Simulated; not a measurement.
```yaml
crystal:
  periodic: [false, false, false]
  atoms:
    - {symbol: C, position_ang: [-0.200779, 1.547427, -0.372464]}
    - {symbol: Ga, position_ang: [0.088602, -0.190679, 0.271649]}
    - {symbol: Cl, position_ang: [1.950225, -0.774519, 1.333638]}
    - {symbol: Se, position_ang: [-1.090785, -2.191216, -0.124887]}
    - {symbol: H, position_ang: [-1.092990, 1.426474, -1.022765]}
    - {symbol: H, position_ang: [-0.452590, 1.968139, 0.465119]}
    - {symbol: H, position_ang: [0.575630, 1.691730, -1.079367]}
    - {symbol: H, position_ang: [-0.187115, -3.224010, 0.529675]}
basis:
  gaussian: {orbitals: def2-TZVPP, final_grid: {core_spheres: 1, valence_spheres: 1, degree: 3}}
hamiltonian: {xc: {name: wB97M-V}}
output: {forces: true}
```

```sh
$ dft run in.yaml --threads 4 --pin off --events-out ev --progress --plain --max-ram 10444MiB
```

Shortened log:

```
Functional definition: wB97M-V
  name "wB97M-V"
  cite "Mardirossian & Head-Gordon, J. Chem. Phys. 144, 214110 (2016) doi:10.1063/1.4952647"
  cite "Becke, J. Chem. Phys. 107, 8554 (1997) doi:10.1063/1.475007"
  cite "Vydrov & Van Voorhis, J. Chem. Phys. 133, 244103 (2010) doi:10.1063/1.3521275"
  # Of w^i u^j: cxij and so on, Table III.
  parameter omega = 0.3/bohr
  parameter cx = 0.15
  parameter cx01 = 1.007
  parameter cx10 = 0.259
  parameter css00 = 0.443
  parameter css04 = -1.437
  parameter css10 = -4.535
  parameter css20 = -3.390
  parameter css43 = 4.278
  parameter cos00 = 1.000
  parameter cos10 = 1.358
  parameter cos20 = 2.924
  parameter cos21 = -8.812
  parameter cos60 = -1.390
  parameter cos61 = 9.142
  parameter b = 6.0
  parameter c = 0.01
  gx(w, u) = 1 - cx + cx01*u + cx10*w
  gss(w, u) = css00 + css04*u^4 + css10*w + css20*w^2 + css43*w^4*u^3
  gos(w, u) = cos00 + cos10*w + (cos20 + cos21*u)*w^2 + (cos60 + cos61*u)*w^6
  exchange = spin_sum(e_x_unif_sr(omega)*gx(b97_w, b97_u_x)) + cx*exact_x_sr(omega) + exact_x_lr(omega)
  correlation = spin_sum(e_c_pw_mod_same_spin*gss(b97_w, b97_u_same))
      + integral(e_c_pw_mod_opposite_spin*gos(b97_w_opposite, b97_u_opposite)) + vv10(b, c)
1524 factors; their error is unknown
301 factors; integrals over basis functions are off by at most 1.9e-5 eV
mean field evaluation 1: about -131342.8194 eV, gradient 4.7e1 eV
mean field evaluation 2: about -131344.2257 eV, gradient 4.3e1 eV
mean field evaluation 4: about -131347.2193 eV, gradient 1.6e0 eV
mean field evaluation 16: about -131444.2314 eV, gradient 2.2e0 eV
mean field evaluation 32: about -131440.6377 eV, gradient 4.4e1 eV
mean field -131444.37888309 eV, -4830.4918277534 hartree, gradient 1.5e-5 eV, S^2 0.000000; 3 other end points of the search recorded, 0 dependent functions left out
the calculation of the forces begins
reference -131444.37897120 eV, -4830.4918309916 hartree; 46, 46 occupied and 179, 179 virtual orbitals, 1524 factors
Total energy: -131444.37897120 eV, -4830.4918309916 hartree
Atom 0 at    -0.200779     1.547427    -0.372464 Å, force     0.051893     2.266838    -6.771415 eV/Å
Atom 1 at     0.088602    -0.190679     0.271649 Å, force     3.490225    -9.306656     1.675047 eV/Å
Atom 2 at     1.950225    -0.774519     1.333638 Å, force    -3.174978     0.420240    -1.136519 eV/Å
Atom 3 at    -1.090785    -2.191216    -0.124887 Å, force    11.417381    -8.938574     7.124675 eV/Å
Atom 4 at    -1.092990     1.426474    -1.022765 Å, force     3.442343     1.578068     2.353198 eV/Å
Atom 5 at    -0.452590     1.968139     0.465119 Å, force    -0.937168     2.862780     1.026276 eV/Å
Atom 6 at     0.575630     1.691730    -1.079367 Å, force    -4.469075    -0.217692     2.164997 eV/Å
Atom 7 at    -0.187115    -3.224010     0.529675 Å, force    -9.820621    11.334997    -6.436260 eV/Å
Dipole moment:    -0.095178     0.392705    -0.243261 e Å
```

Q: Something in this input is off. What?

A: The integration grid is far too coarse. The run converged. The result belongs to that input, not to the molecule as meant.
